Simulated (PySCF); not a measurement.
Isomers of C7H14, from PBE0-D3(BJ)/def2-SVP geometry optimisation, gas phase (PySCF). One conformer each, no zero-point energy, no frequencies.

Question: Which isomer lies lowest at this level?
A. `[CH2:1]=[CH:2][CH2:3][CH2:4][CH2:5][CH2:6][CH3:7]` with C1–C2–C3–C4 119°, C2–C3–C4–C5 179°, C3–C4–C5–C6 180°, C4–C5–C6–C7 180° (1-heptene): A = 11847, B = 783.0, C = 774.1 MHz, dipole 0.44 D
B. `[CH2:1]=[C:2]([CH3:3])[C@H:4]([CH3:5])[CH2:6][CH3:7]` with C1–C2–C4–C5 -115°, C2–C4–C6–C7 -57°: A = 2763, B = 2147, C = 1694 MHz, dipole 0.51 D
C. `[CH2:1]1[CH2:2][CH2:3][CH2:4][CH2:5][CH2:6][CH2:7]1` with C7–C1–C2–C3 39°, C1–C2–C3–C4 -85°, C2–C3–C4–C5 70°, C3–C4–C5–C6 -53°: A = 3150, B = 2862, C = 1723 MHz, dipole 0.00 D

Answer: C. That is cycloheptane (`C1CCCCCC1`), 17.6 kcal/mol below the next.

```
          SMILES                                         mapped SMILES      E (Eh)  relative (kcal/mol)  relative (kJ/mol)  dipole (D)
       C1CCCCCC1   [CH2:1]1[CH2:2][CH2:3][CH2:4][CH2:5][CH2:6][CH2:7]1  -274.66750                  0.0                0.0        0.00
C=C(C)[C@H](C)CC  [CH2:1]=[C:2]([CH3:3])[C@H:4]([CH3:5])[CH2:6][CH3:7]  -274.63937                 17.6               73.8        0.51
        C=CCCCCC     [CH2:1]=[CH:2][CH2:3][CH2:4][CH2:5][CH2:6][CH3:7]  -274.63271                 21.8               91.3        0.44
```

As drawn, the highest has a C=C bond outside aromatic rings, which the lowest lacks.

Timing: 3 timed runs behind this (PBE0-D3(BJ)/def2-SVP geometry optimisation; inputs of 21 atoms) took 49 to 94 s of wall time each, on one thread of Arm Neoverse V2 or Intel Xeon Platinum 8559C (where recorded). Some hosts were shared, so the times are rough.
